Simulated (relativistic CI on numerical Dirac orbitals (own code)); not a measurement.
**Radial parameters of Rf29+**

Calculated at this level of theory: Dirac-Coulomb-Breit CI, orbitals from a KLI potential per configuration, QED by a radiative potential, unscaled Slater integrals (own radial code, finite nucleus).

Slater integrals F^k, G^k are unscaled and averaged over j, outside the closed core [Kr] 4d10 4f14; ζ comes from projecting the Hamiltonian with its Breit term on Σ l·s of the shell.

- 5s²5p⁶5d⁷: F^2(5d,5d) = 169450, F^4(5d,5d) = 117300, ζ(5d) = 75538 cm⁻¹; <r>(5d) = 0.6142, <r^2>(5d) = 0.4242 (bohr units).
- 5s²5p⁶5d⁶5f: F^2(5d,5d) = 169500, F^4(5d,5d) = 117330, ζ(5d) = 75755, F^2(5d,5f) = 159990, F^4(5d,5f) = 109480, G^1(5d,5f) = 197980, G^3(5d,5f) = 127420, G^5(5d,5f) = 93290, ζ(5f) = 12722 cm⁻¹; <r>(5d) = 0.6139, <r^2>(5d) = 0.4238, <r>(5f) = 0.6629, <r^2>(5f) = 0.4981 (bohr units).
- 5s²5p⁵5d⁸: ζ(5p) = 766090, F^2(5d,5d) = 169530, F^4(5d,5d) = 117350, F^2(5p,5d) = 174980, G^1(5p,5d) = 215520, G^3(5p,5d) = 137880, ζ(5d) = 75852 cm⁻¹; <r>(5p) = 0.5595, <r^2>(5p) = 0.3511, <r>(5d) = 0.6138, <r^2>(5d) = 0.4237 (bohr units).

Question: Give the Racah parameters of the d shell in 5s²5p⁶5d⁷.

Answer: B = F²/49 − 5F⁴/441 = 2128 cm⁻¹ and C = 35F⁴/441 = 9310 cm⁻¹.

Averages of the first 10 configurations, taken without configuration mixing, which lowers the lowest level and can move excited configurations by several eV; other configurations of the list can lie among them:

| Configuration | Parity | States | Average energy above the lowest level (eV) |
| --- | --- | --- | --- |
| 5s²5p⁶5d⁷ | even | 120 | 31.8 |
| 5s²5p⁶5d⁶5f | odd | 2940 | 216.5 |
| 5s²5p⁵5d⁸ | odd | 270 | 241.4 |
| 5s²5p⁴5d⁹ | even | 150 | 453.5 |
| 5s²5p⁶5d⁶6s | even | 420 | 231.6 |
| 5s²5p⁶5d⁶5g | even | 3780 | 388.9 |
| 5s5p⁶5d⁸ | even | 90 | 434.2 |
| 5s²5p⁶5d⁶6p | odd | 1260 | 311.9 |
| 5s²5p⁶5d⁵5f6s | odd | 7056 | 417.7 |
| 5s²5p⁶5d⁵6s² | even | 252 | 435.4 |

Time and hardware: the run behind this needed 3.4 s of wall time on one thread (processor not recorded).
